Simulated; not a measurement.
Reaction (redistribution): `[MgH][O][SiH3]` + `C[C](=S)[GeH3]` → `[SiH3][C](=S)[GeH3]` + `C[O][MgH]`

Calculated with an electronic-structure code (gas phase, PBE0-D4/def2-TZVP geometries, no zero-point term in ΔE). CCSD(T)/CBS adds triple-zeta CCSD(T) − MP2 to the extrapolated MP2 energy (def2 sets, frozen cores). DFT in def2-TZVPP. For Ge, Mg outer-core shells are correlated without core-valence functions, which leaves a few kJ/mol of doubt a bond. Scalar relativity is left out up to krypton.

| species | r2SCAN-D4 energy (Eh) |
| --- | --- |
| `[MgH][O][SiH3]` | -567.21896 |
| `C[C](=S)[GeH3]` | -2554.94018 |
| `[SiH3][C](=S)[GeH3]` | -2806.30122 |
| `C[O][MgH]` | -315.77956 |

Work out ΔE.

ΔE = (-2806.30122) + (-315.77956) − (-567.21896) − (-2554.94018) = 0.07836 Eh = +49.2 kcal/mol. CCSD(T)/CBS gives +49.3 kcal/mol.

Largest T1 diagnostic among the species: 0.014.

From PBE to PBE0 (25 % exact exchange), in def2-TZVPP and without D4, ΔE moves by +2.0 kcal/mol. In def2-TZVPP, CCSD(T) changes the Hartree–Fock value by −2.9 kcal/mol (the triples alone add −0.5 kcal/mol) and MP2 changes it by −1.2 kcal/mol.

Wall times of runs on species here (7 to 10 atoms): PBE0-D4/def2-TZVPP single point (4 runs), 1.6 to 4 s each; CCSD(T)/def2-TZVPP single point (4 runs), 22 s to 2.8 min each. They ran on 2 to 4 threads of Arm Neoverse V1 or Arm Neoverse V2 (where recorded). Some hosts were shared with other jobs. The program was a development build.
